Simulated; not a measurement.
The numbers below are computed, except where a source is named.
The holmium ion Ho+, configuration [Xe] 4f11 7s1 (not the ground configuration). Level of theory: Dirac Kohn-Sham, B86b exchange with PBE correlation, spin-unpolarised, spherical densities, finite nucleus; open shells fill j = l - 1/2 first; Fermi nuclear charge, rms radius 5.2022 fm (a radial shooting solver on a logarithmic mesh with Libxc functionals).

Radial electron density D(r) = 4 pi r^2 rho(r):

```
   r/bohr * D(r) (the largest magnitude, 120, reaches the edge; | marks zero)
0.0008829 | *
 0.001226 |  *
 0.001701 |    *
 0.002362 |        *
 0.003279 |             *
 0.004552 |                   *
 0.006319 |                            *
 0.008771 |                                    *
  0.01218 |                                         *
   0.0169 |                                         *
  0.02346 |                                     *
  0.03257 |                                      *
  0.04522 |                                              *
  0.06277 |                                                      *
  0.08714 |                                               *
    0.121 |                                         *
   0.1679 |                                                *
   0.2331 |                                       *
   0.3236 |                      *
   0.4492 |                         *
   0.6236 |                    *
   0.8726 |         *
    1.211 |     *
    1.682 |  *
    2.334 |*
     3.24 *
    4.498 *
    6.245 *
    8.669 *
    12.03 *
    16.71 *
```

D(r) has 5 maxima, at r = 0.0144, 0.0638, 0.178, 0.487, 7.39 bohr, and minima at 0.0278, 0.116, 0.345, 4.39 bohr, inside which lie 2.01, 11.14, 29.52, 65.09 electrons.

The run behind this took 0.26 s of wall time on one thread (processor not recorded).
